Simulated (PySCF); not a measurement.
**Trend along the alkaline earths: MH molecules**

r²SCAN with triple-zeta basis sets in PySCF, for the lowest determinant that a PBE0 search found; no spin–orbit coupling. De refers to high-spin ground-configuration atoms. A positive dipole means M(−)H(+).

| M | basis | state (unpaired electrons) | Re (Å) | ωe (cm⁻¹) | De (eV) | μ (D) |
| --- | --- | --- | --- | --- | --- | --- |
| Be | def2-TZVPP | doublet (σ ↑) | 1.357 | 2009 | 2.57 | -0.28 |
| Mg | x2c-TZVPPall | doublet (σ ↑) | 1.745 | 1459 | 1.62 | -1.36 |
| Ca | def2-TZVPP | doublet (σ ↑) | 1.988 | 1310 | 2.18 | -2.57 |
| Sr | def2-TZVPP | doublet (σ ↑) | 2.135 | 1205 | 2.04 | -3.16 |
| Ba | x2c-TZVPPall | doublet (σ ↑) | 2.218 | 1181 | 2.50 | -3.53 |
| Ra | cc-pVTZ-X2C/cc-pVTZ-DK | doublet (σ ↑) | 2.323 | 1089 | 2.00 | -4.06 |

The shortest bond is that of BeH (1.357 Å), the longest that of RaH (2.323 Å).

The rows differ in basis set, which adds steps of its own.

Down a group the atoms grow and get heavier, so bonds lengthen and wavenumbers fall; this series shows no clear exception.

Spin–orbit coupling is left out. States were picked by a PBE0 search and need not be the measured ground states.
